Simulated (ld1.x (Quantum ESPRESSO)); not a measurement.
# PBE PAW dataset for lead, fully relativistic all-electron reference.

```json
{
 "Element": "Pb",
 "Generator": "ld1.x (Quantum ESPRESSO) 7.5",
 "Type": "PAW",
 "Functional": "PBE",
 "Relativity": "fully relativistic",
 "Frozen core": "[Xe] 4f14",
 "Valence charge": "14",
 "Reference configuration": "5d10 6s2 6p0 (charge +2)",
 "Partial waves": "6s (bound): rcut 0.75, rcutus 0.95 bohr; 6s channel at -1 Ry: rcut 0.75, rcutus 0.95 bohr; 6p (bound, empty): rcut 1.80, rcutus 2.40 bohr; 6p channel at -0.75 Ry: rcut 1.80, rcutus 2.40 bohr; 5d (bound): rcut 2.00, rcutus 2.35 bohr; 5d channel at 1.35 Ry: rcut 2.00, rcutus 2.35 bohr",
 "Local potential": "all-electron potential smoothed inside 2.25 bohr (lloc = -1)",
 "Core correction": "a·sin(br)/r model core, default radius (ld1.x builds one for every PAW set, though the input has nlcc=.false.)",
 "Augmentation charge": "PSQ, inside the norm-conserving radii"
}
```

Open shells are filled in proportion to 2j + 1 (rel_dist='average').

All-electron outer shells of the reference configuration (PBE, scalar-relativistic, ld1.x):

```json
{"shell": "5p", "level (eV)": "-102.61", "outermost node (bohr)": "0.49", "outermost maximum (bohr)": "0.88"}
{"shell": "5d", "level (eV)": "-37.85", "outermost node (bohr)": "0.52", "outermost maximum (bohr)": "1.07"}
{"shell": "6s", "level (eV)": "-27.44", "outermost node (bohr)": "1.01", "outermost maximum (bohr)": "1.93"}
{"shell": "6p", "level (eV)": "-17.17", "outermost node (bohr)": "1.18", "outermost maximum (bohr)": "2.41"}
```

Does the generator finish with these settings?

No. ld1.x (Quantum ESPRESSO) 7.5 stopped with "run_pseudo: Errors in PS-KS equation": the pseudo-atom solver did not find the valence states with the expected number of nodes, which is the usual sign of a ghost state. The 6s radius of 0.95 bohr lies inside the outermost node of the all-electron wave at 1.01 bohr. Before that it printed "Warning: n=1, l=0 expected 0 nodes, found 1".

Timing: the calculation behind this lasted 0.65 s of wall time on one thread (processor not recorded).
